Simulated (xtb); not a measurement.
The xtb input:
```
$ xtb mol.xyz --gfn 2 --uhf 1 --opt vtight --json

# file mol.xyz
5

C      0.00627737     0.11898811     0.01086514
S     -0.01224423    -1.67126240     0.01272018
H      1.00757263     0.50901986    -0.00903958
H     -0.56361787     0.54848824     0.89530658
H     -0.46601280     0.58107361    -0.84059196
```

Question: What does this run give for the dipole moment, total energy at the end of the optimisation?

Answer: 
- dipole moment = 2.43 D
- total energy at the end of the optimisation = -6.8666 Eh
